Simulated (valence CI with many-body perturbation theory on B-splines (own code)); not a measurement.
**Md XCV: calculated level list**

Level of theory: relativistic CI+MBPT: five valence electrons over a frozen Dirac-Fock core [He], a basis of 9 s, 9 p, 8 d, 6 f, 3 g, 1 h functions for each j, with the one-electron correlation potential Σ1, the two-electron term Σ2, the three-electron term Σ3, Breit, model QED; selected CI, second order for the rest, scaled by the run's own slope (own B-spline code, finite nucleus).

The last digits are not significant, and no measured levels were compared; by estimate large intervals hold to a few tenths of a per cent, small ones and those within an open d or f shell to about a per cent. Among the levels kept, up to 1900 cm⁻¹ of a level comes from second order outside the variational space, and about a tenth of that is noise between levels of different J, which matters for small intervals.

Levels 1 to 38 of 38, with energies above the lowest level, (2s^2 2p1/2^2 2p3/2) J=3/2. "Leading %" is the weight of the configuration and term that name the level; weights of strongly mixed levels are sums over their largest components and can fall short, so below about 35 % the name and the second component can differ from the true leading terms, or belong to a minority configuration. In the jj column 3d3/2^4 stands for four electrons in 3d with j = 3/2. Lifetimes count E1, E2, E3, M1 and M2 decay at the calculated energies, and are blank where another channel may lead or the interval is too uncertain; long ones can be off by a factor of two.

```tsv
No.	Configuration	Term	J	E (eV)	Leading %	Lifetime	g	Leading jj
1	2s2 2p3	2P°	3/2	0	50		1.269	2s^2 2p1/2^2 2p3/2 (100 %)
2	2s2 2p3	4S°	3/2	6340	56	472 fs	1.406	2s^2 2p1/2 2p3/2^2 (100 %)
3	2s2 2p3	2D°	5/2	6358	100	2.50 ps	1.123	2s^2 2p1/2 2p3/2^2 (100 %)
4	2s2 2p3	2P°	1/2	6451	100	886 fs	0.559	2s^2 2p1/2 2p3/2^2 (100 %)
5	2s 2p4	4P	5/2	6921	68	12.0 fs	1.396	2s 2p1/2^2 2p3/2^2 (100 %)
6	2s 2p4	2S	1/2	7091	66	3.62 fs	1.912	2s 2p1/2^2 2p3/2^2 (100 %)
7	2s 2p4	2P	3/2	7093	54	1.86 fs	1.138	2s 2p1/2^2 2p3/2^2 (100 %)
8	2s2 2p3	2P°	3/2	12823	50	166 fs	1.260	2s^2 2p3/2^3 (99 %)
9	2s 2p4	4P	3/2	13318	87	3.74 fs	1.566	2s 2p1/2 2p3/2^3 (100 %)
10	2s 2p4	2D	5/2	13359	68	3.79 fs	1.246	2s 2p1/2 2p3/2^3 (100 %)
11	2s 2p4	2P	1/2	13482	66	1.57 fs	1.300	2s 2p1/2 2p3/2^3 (100 %)
12	2s 2p4	2D	3/2	13482	57	1.58 fs	0.953	2s 2p1/2 2p3/2^3 (100 %)
13	2p5	2P°	3/2	14124	99	1.27 fs	1.265	2p1/2^2 2p3/2^3 (99 %)
14	2s2 2p2 3s	4P	1/2	16002	45	823 as	1.962	2s^2 2p1/2^2 3s (100 %)
15	2s2 2p2 3p	2P°	1/2	16179	48	53.7 fs	0.621	2s^2 2p1/2^2 3p1/2 (100 %)
16	2s2 2p2 3p	2P°	3/2	18064	36	19.0 fs	1.304	2s^2 2p1/2^2 3p3/2 (100 %)
17	2s2 2p2 3d	2D	3/2	18193	44	1.05 fs	0.769	2s^2 2p1/2^2 3d3/2 (100 %)
18	2s2 2p2 3d	2D	5/2	18617	38	186 as	1.173	2s^2 2p1/2^2 3d5/2 (100 %)
19	2s 2p4	4P	1/2	19880	43	1.84 fs	1.875	2s 2p3/2^4 (100 %)
20	2p5	2P°	1/2	20525	100	942 as	0.559	2p1/2 2p3/2^4 (100 %)
21	2s2 2p2 3s	4P	3/2	22383	88	1.39 fs	1.624	2s^2 2p1/2 2p3/2 3s (100 %)
22	2s2 2p2 3s	2D	5/2	22398	66	1.24 fs	1.264	2s^2 2p1/2 2p3/2 3s (100 %)
23	2s2 2p2 3s	2P	1/2	22398	67	618 as	1.266	2s^2 2p1/2 2p3/2 3s (100 %)
24	2s2 2p2 3s	2D	3/2	22411	64	647 as	0.905	2s^2 2p1/2 2p3/2 3s (100 %)
25	2s2 2p2 3p	4P°	1/2	22554	50	77.2 fs	1.709	2s^2 2p1/2 2p3/2 3p1/2 (100 %)
26	2s2 2p2 3p	4D°	3/2	22558	53	68.4 fs	1.087	2s^2 2p1/2 2p3/2 3p1/2 (100 %)
27	2s2 2p2 3p	2F°	5/2	22566	51	59.2 fs	0.998	2s^2 2p1/2 2p3/2 3p1/2 (100 %)
28	2s2 2p2 3p	2P°	3/2	22653	43	37.3 fs	1.264	2s^2 2p1/2 2p3/2 3p1/2 (99 %)
29	2s 2p3 3s	4P°	5/2	22905	50	1.63 fs	1.538	2s 2p1/2^2 2p3/2 3s (100 %)
30	2s 2p3 3s	2P°	3/2	22954	36	695 as	1.367	2s 2p1/2^2 2p3/2 3s (99 %)
31	2s 2p3 3s	2P°	1/2	23058	44	556 as	0.811	2s 2p1/2^2 2p3/2 3s (100 %)
32	2s 2p3 3s	2P°	3/2	23077	41	1.06 fs	1.345	2s 2p1/2^2 2p3/2 3s (100 %)
33	2s 2p3 3p	2D	5/2	23093	27	462 as	1.272	2s 2p1/2^2 2p3/2 3p1/2 (100 %)
34	2s 2p3 3p	4P	3/2	23097	30	1.17 fs	1.595	2s 2p1/2^2 2p3/2 3p1/2 (100 %)
35	2s 2p3 3p	2P	1/2	23232	37	386 as	1.255	2s 2p1/2^2 2p3/2 3p1/2 (100 %)
36	2s 2p3 3p	2D	3/2	23233	36	586 as	0.939	2s 2p1/2^2 2p3/2 3p1/2 (100 %)
37	2s2 2p2 4s	4P	1/2	23583	45	1.31 fs	1.979	2s^2 2p1/2^2 4s (100 %)
38	2s2 2p2 4p	2P°	1/2	23653	48	2.10 fs	0.642	2s^2 2p1/2^2 4p1/2 (100 %)
```

The ionisation energy to 2s2 2p2 3P_0 of the next ion comes out as 32500 eV (NIST: 32500 ± 400 eV (theoretical)). All 38 levels together are meant to be complete up to 23980 eV.

Cost: the calculation behind this took 20 s of wall time on one thread of Arm Neoverse V2. The host was shared, so the time is rough.
